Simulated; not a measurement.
Lv I, configuration [Rn] 5f14 6d10 7p6 (a chosen configuration; the ground configuration is not known). Method: Dirac Kohn-Sham, PBE, spin-unpolarised, spherical densities, finite nucleus; Fermi nuclear charge, rms radius 6.12 fm (estimated from 0.836 A^(1/3) + 0.57 fm); computed with a radial shooting solver on a logarithmic mesh with Libxc functionals.

Normalised radial functions P(r) = r R(r) (large component), r in bohr:

r,5f5/2,6d3/2,6d5/2
0.002146,0.0000,0.0007,0.0002
0.002955,0.0000,0.0013,0.0004
0.00407,0.0000,0.0026,0.0010
0.005604,0.0001,0.0052,0.0024
0.007718,0.0004,0.0104,0.0057
0.01063,0.0012,0.0208,0.0127
0.01464,0.0034,0.0406,0.0275
0.02016,0.0096,0.0759,0.0560
0.02776,0.0259,0.1323,0.1050
0.03823,0.0664,0.2063,0.1753
0.05264,0.1560,0.2685,0.2451
0.07192,0.3197,0.2531,0.2543
0.09904,0.5669,0.0846,0.1229
0.1364,0.7939,-0.2063,-0.1494
0.1878,0.7559,-0.3689,-0.3491
0.2587,0.2186,-0.1135,-0.1695
0.3562,-0.6818,0.3925,0.3152
0.4906,-1.3448,0.4813,0.4923
0.6756,-1.3007,-0.1286,-0.0142
0.9303,-0.7767,-0.8345,-0.7248
1.281,-0.2927,-0.9939,-0.9764
1.764,-0.0660,-0.6637,-0.7170
2.43,-0.0080,-0.2792,-0.3354
3.346,-0.0004,-0.0727,-0.1001
4.608,0.0000,-0.0106,-0.0174
6.346,0.0000,-0.0007,-0.0015
8.739,0.0000,0.0000,-0.0001

5f5/2: eigenvalue -132.31 eV, 1 radial node at r = 0.281 bohr, <r> = 0.635 bohr, 90 % of the charge inside 0.947 bohr. 6d3/2: eigenvalue -32.665 eV, 3 radial nodes at r = 0.109, 0.278, 0.641 bohr, <r> = 1.35 bohr, 90 % of the charge inside 1.96 bohr. 6d5/2: eigenvalue -26.955 eV, 3 radial nodes at r = 0.116, 0.291, 0.671 bohr, <r> = 1.43 bohr, 90 % of the charge inside 2.10 bohr.

Timing: the run behind this needed 0.27 s on one thread (processor not recorded).
